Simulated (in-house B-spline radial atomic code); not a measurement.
Ionisation energies with and without relativity, with size and susceptibility from the Dirac run. Dirac energy differences include first-order Breit, QED and recoil terms. NIST's values go from ground level to ground level; the uncertainty of those that are theory runs from under 0.1 % in few-electron ions to several per cent in heavy many-electron ones. Computed with an all-electron radial atomic-structure program (B-spline basis): non-relativistic Hartree-Fock and Dirac-Hartree-Fock, averages of the configuration (point nuclei without relativity, finite nuclei with it).

For ions that NIST doesn't list, the configuration is carried over from the isoelectronic series.

| ion | configuration | configuration after | ionisation non-relativistic (eV) | ionisation Dirac Breit and QED (eV) | tabulated value (eV) | radius at density 0.001 (bohr) | diamagnetic susceptibility (10⁻⁶ cm³/mol) |
| --- | --- | --- | --- | --- | --- | --- | --- |
| F+ | [He] 2s2 2p4 | [He] 2s2 2p3 | 36.56 | 36.55 | 34.97081 | 2.698 | -5.6347 |
| Fe+ | [Ar] 3d6 4s1 | [Ar] 3d6 | ? | ? | ? | ? | ? |
| Zn+ | [Ar] 3d10 4s1 | [Ar] 3d10 | 16.56 | 16.83 | 17.96439 | 3.671 | -17.718 |
| Rb+ | [Ar] 3d10 4s2 4p6 | [Ar] 3d10 4s2 4p5 | ? | ? | ? | ? | ? |
| Sr+ | [Kr] 5s1 | [Ar] 3d10 4s2 4p6 | 10.29 | 10.44 | 11.03028 | 4.523 | -35.65 |
| Mo+ | [Kr] 4d5 | [Kr] 4d4 | 13.96 | 13.71 | 16.16 | 3.949 | -30.593 |
| Ru+ | [Kr] 4d7 | [Kr] 4d6 | ? | ? | ? | ? | ? |
| Ho+ | [Xe] 4f11 6s1 | [Xe] 4f11 | 10.25 | 10.89 | 11.781 | 4.463 | -43.096 |
| Tm+ | [Xe] 4f13 6s1 | [Xe] 4f13 | 10.43 | 11.14 | 12.065 | 4.418 | -41.566 |
| Lu+ | [Xe] 4f14 6s2 | [Xe] 4f14 6s1 | 11.80 | 12.60 | 14.13 | 4.743 | -46.193 |
| Tl+ | [Xe] 4f14 5d10 6s2 | [Xe] 4f14 5d10 6s1 | 15.71 | 18.37 | 20.4283 | 4.011 | -41.523 |
| Cn+ | [Rn] 5f14 6d10 7s1 | [Rn] 5f14 6d9 7s1 | 24.62 | 21.07 | - | 3.984 | -53.773 |
| Ts+ | [Rn] 5f14 6d10 7s2 7p4 | [Rn] 5f14 6d10 7s2 7p3 | 16.34 | 17.77 | - | 4.545 | -66.042 |

Task: Fill in the row of Fe+.

Result: ionisation non-relativistic (eV): 14.74; ionisation Dirac Breit and QED (eV): 14.90; tabulated value (eV): 16.19921; radius at density 0.001 (bohr): 3.912; diamagnetic susceptibility (10⁻⁶ cm³/mol): -20.255.

Task: Fill in the row of Rb+.

Result: ionisation non-relativistic (eV): 26.56; ionisation Dirac Breit and QED (eV): 26.57; tabulated value (eV): 27.28954; radius at density 0.001 (bohr): 3.629; diamagnetic susceptibility (10⁻⁶ cm³/mol): -24.897.

Task: Fill in the row of Ru+.

Result: ionisation non-relativistic (eV): 16.49; ionisation Dirac Breit and QED (eV): 16.17; tabulated value (eV): 16.76; radius at density 0.001 (bohr): 3.762; diamagnetic susceptibility (10⁻⁶ cm³/mol): -29.274.

Run times: 52 timed runs behind this took 0.03 to 2.5 s of wall time each (median 0.52 s), on one thread (processor not recorded).
